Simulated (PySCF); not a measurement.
Species: C6H12BNO.
SMILES: `O([C@H](C)CC#CC)BN`

Torsions of this conformer, `[CH3:1][C:2]#[C:3][CH2:4][C@@H:5]([CH3:6])[O:7][BH:8][NH2:9]`: C3–C4–C5–C6 175°, C4–C5–O7–B8 100°, C5–O7–B8–N9 -7°, H–N9–B8–O7 -13°, H–N9–B8–O7 180°.

The closed-shell ground state was solved at several levels (PySCF, density fitting, gas phase, non-relativistic). Isolated species at its PBE0-D3(BJ)/def2-SVP geometry (one conformer only).

| level | basis functions | total energy (Eh) | HOMO (eV) | LUMO (eV) | gap (eV) | dipole (D) |
| --- | --- | --- | --- | --- | --- | --- |
| wB97X-D/def2-SVPD | 279 | -390.3274 | -8.97 | 1.94 | 10.91 | 2.39 |
| PBE/pcSseg-1 | 213 | -390.1664 | -5.78 | 0.14 | 5.92 | 2.49 |

(1) Estimate the row for PBE0/pcSseg-1, a basis of 213 functions; the other rows only guide the guess.

(2) Over all these levels, which gives the widest orbital gap and which the narrowest?

(3) How far do the dipole and the HOMO energy spread over the levels?

Answers

(1) Total energy -390.2044 Eh, HOMO -7.07 eV, LUMO 1.06 eV, gap 8.13 eV, dipole 2.50 D.

(2) wB97X-D/def2-SVPD (range-separated hybrid) has the widest, 10.91 eV, and PBE/pcSseg-1 (GGA) the narrowest, 5.92 eV. Functional and basis both differ between the two, so the spread mixes both effects.

(3) The dipole runs from 2.39 to 2.50 D (mean 2.46 D) and the HOMO from -8.97 to -5.78 eV.

wB97X-D is run here without its empirical dispersion term; that term would change no orbital, density or response property at a fixed geometry.

Wall times with 21 atoms in the input: PBE0/pcSseg-1 NMR shielding, 92 s; PBE/pcSseg-1 NMR shielding, 95 s; TDDFT wB97X-D/def2-SVPD, 15 min. They ran on one thread of Arm Neoverse N1. The times give a sense of scale, and aren't a controlled comparison. The hosts were shared, so the times are rough.
